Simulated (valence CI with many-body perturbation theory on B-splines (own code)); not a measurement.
**A CI+MBPT run for Mt95+**

Calculated by relativistic CI+MBPT: four valence electrons over a frozen Dirac-Fock core [Ne], a basis of 11 s, 11 p, 10 d, 8 f, 5 g, 2 h functions for each j, with the one-electron correlation potential Σ1 (screened to all orders), the two-electron term Σ2, the three-electron term Σ3, Breit, model QED; selected single and double excitations, second order for the rest, scaled by the run's own slope (own B-spline code, finite nucleus).

Command, and the settings that its task file holds:

```sh
python run_cv.py task.json out
```

```
atom Mt  Z=109  mass_number=277  rms_radius_fm=6.0196
core [Ne]
valence 3s2 3p2
avg = 1
basis = M
breit = 1
cap = 32000
capref = 2000
cscale = 1
de = 0.0
dress = 0
eps = 2e-08
extrap = 1
h = 0.27
hh = 1
l2 = 3
lcore = 6
maxit = 60
n2 = 5
natural = 1
nlev = 150
nno = [5, 5, 5, 4, 2, 1]
nroot = 36
nsp = [6, 6, 5, 4, 3, 1]
pt2 = 1
qed = 1
rpa = 1
s1 = 1
s2 = 1
s3 = 1
screen = 1
tol = 2e-05
whole = 1
```

**Question.** Roughly how long does this run take on one core of Arm Neoverse N1, and how much memory?

**Answer.** 3.5 min on 1 thread of Arm Neoverse N1, on a shared host, peak memory 0.93 GiB.

Log. The first blocks belong to the next ion, which gives the ionisation energy. Fields: 2J, parity (1 odd), roots, reference size, generating configurations, candidates as configurations/state functions, variational space P, stored matrix elements, Davidson steps; e2 is the range of second-order energies in hartree. The first line gives the box (bohr), its intervals, the orbitals and the steps of their self-consistent field. Window is the range of levels sought, series limit the energy at which the first omitted orbital would enter, core excitation an estimate of the first excitation out of the core, left out the lowest levels not solved, and shifts from estimates the range by which levels moved from their first estimate, all in cm⁻¹.

```
rmax 2.0 intervals 55 orbitals 83 references ['3s2 3p2', '3s2 3p 3d', '3s 3p3', '3s2 3d2', '3s 3p2 3d'] scf 2 t 1.4
2J=1 par=1 roots 2 ref 37 generators 2 cand 3184/4631 P 2093/3151 nnz 1.9e+06 it 5
2J=1 par=1 roots 2 ref 37 generators 3 cand 2403/3522 P 2482/3765 nnz 2.6e+06 it 4
   second order: generators 7 cand 3364/5164 e2 -0.00001 -0.00000
reference levels 1212, estimated 587, window 70745863 1/cm; series limit 123727477, core excitation 141614354
2J=0 par=0 roots 16 ref 59 generators 17 cand 19964/33999 P 4231/6400 nnz 2.6e+06 it 5
2J=0 par=0 roots 16 ref 59 generators 24 cand 19868/33960 P 16130/27223 nnz 3.6e+07 it 5
   second order: generators 38 cand 30673/58283 e2 -0.00006 -0.00000
2J=2 par=0 roots 24 ref 127 generators 17 cand 27458/104479 P 2312/7036 nnz 4.9e+06 it 5
2J=2 par=0 roots 24 ref 127 generators 25 cand 33758/131601 P 8992/31997 nnz 5.9e+07 it 8
   second order: generators 37 cand 44930/205609 e2 -0.00160 -0.00037
2J=4 par=0 roots 30 ref 160 generators 21 cand 21760/119659 P 2180/7276 nnz 5.5e+06 it 5
2J=4 par=0 roots 30 ref 160 generators 25 cand 21167/117583 P 7698/31987 nnz 6.6e+07 it 7
   second order: generators 32 cand 26310/181587 e2 -0.00318 -0.00099
2J=4 par=1 roots 25 ref 174 generators 18 cand 21706/119340 P 2045/7285 nnz 5.6e+06 it 5
2J=4 par=1 roots 25 ref 174 generators 21 cand 21170/117261 P 7357/31999 nnz 7e+07 it 7
   second order: generators 26 cand 20454/126270 e2 -0.00536 -0.00087
2J=2 par=1 roots 25 ref 147 generators 19 cand 24792/94794 P 2476/7061 nnz 4.7e+06 it 5
2J=2 par=1 roots 25 ref 147 generators 27 cand 29622/113241 P 9390/31996 nnz 5.9e+07 it 7
   second order: generators 39 cand 33825/141896 e2 -0.00318 -0.00055
2J=6 par=1 roots 19 ref 141 generators 14 cand 21995/132299 P 1866/6398 nnz 4.5e+06 it 5
2J=6 par=1 roots 19 ref 141 generators 17 cand 21432/130452 P 7209/31995 nnz 7e+07 it 7
   second order: generators 25 cand 25249/181566 e2 -0.00353 -0.00128
2J=6 par=0 roots 18 ref 116 generators 10 cand 20391/120860 P 1748/6523 nnz 5e+06 it 6
2J=6 par=0 roots 18 ref 116 generators 14 cand 21481/130074 P 6418/31980 nnz 7.4e+07 it 9
   second order: generators 19 cand 25970/190095 e2 -0.00416 -0.00106
2J=0 par=1 roots 12 ref 56 generators 13 cand 19870/33630 P 4138/6399 nnz 2.8e+06 it 4
2J=0 par=1 roots 12 ref 56 generators 18 cand 19796/33591 P 15544/26934 nnz 3.7e+07 it 5
   second order: generators 28 cand 19268/33384 e2 -0.00003 -0.00000
2J=8 par=0 roots 13 ref 69 generators 11 cand 21142/124425 P 2135/6400 nnz 4.4e+06 it 5
...
2J=10 par=1 roots 4 ref 36 generators 6 cand 16094/95663 P 6792/31997 nnz 8e+07 it 6
   second order: generators 10 cand 11363/70065 e2 -0.00057 -0.00025
2J=12 par=1 roots 1 ref 11 generators 2 cand 8461/51118 P 2066/6385 nnz 5.2e+06 it 4
2J=12 par=1 roots 1 ref 11 generators 2 cand 7333/47234 P 4352/19334 nnz 4.5e+07 it 4
   second order: generators 3 cand 11252/71665 e2 -0.00009 -0.00009
2J=12 par=0 roots 1 ref 6 generators 2 cand 8466/51254 P 2113/6398 nnz 4.8e+06 it 4
2J=12 par=0 roots 1 ref 6 generators 3 cand 9541/56608 P 4727/20936 nnz 5.2e+07 it 5
   second order: generators 5 cand 12528/75358 e2 -0.00010 -0.00010
left out: unestimated 97213453, estimated 74542347, shifts from estimates -14 to 119
operators 1.5
```

The Davidson iterations converged.

No measured spectrum was set against this ion. As an estimate, large intervals hold to a few tenths of a per cent, small ones and those within an open d or f shell to about a per cent. Among the levels kept, up to 700 cm⁻¹ of a level comes from second order outside the variational space, and about a tenth of that is noise between levels of different J, which matters for small intervals.

```
Valence energy                            : -2706.864 hartree
Ionisation energy                         : 17916 eV (NIST: 17900 ± 400 eV (theoretical))
Reference configurations for the orbitals : 3s2 3p2, 3s2 3p 3d, 3s 3p3, 3s2 3d2, 3s 3p2 3d
Radial orbitals                           : 83
Box radius                                : 1.963 bohr
Largest variational space                 : 31999
Lowest levels                             : (3s^2 3p1/2^2) J=0 0.00, (3s^2 3p1/2 3p3/2) J=1 187.64, (3s^2 3p1/2 3p3/2) J=2 188.57, (3s 3p1/2^2 3p3/2) J=2 211.35, (3s 3p1/2^2 3p3/2) J=1 213.81, (3s^2 3p1/2 3d3/2) J=2 214.12, (3s^2 3p1/2 3d3/2) J=1 220.85, (3s 3p1/2^2 3d3/2) J=1 238.49, (3s 3p1/2^2 3d3/2) J=2 239.47, (3s^2 3p1/2 3d5/2) J=2 252.00, (3s^2 3p1/2 3d5/2) J=3 252.35, (3s 3p1/2^2 3d5/2) J=3 275.81, (3s 3p1/2^2 3d5/2) J=2 277.68, (3s^2 3p3/2^2) J=2 377.44 Ry
```

Levels are named by their leading jj configuration (3d3/2^4 stands for four electrons in 3d with j = 3/2), which in mixed levels can hold well under half, so a name can repeat and another be missing.
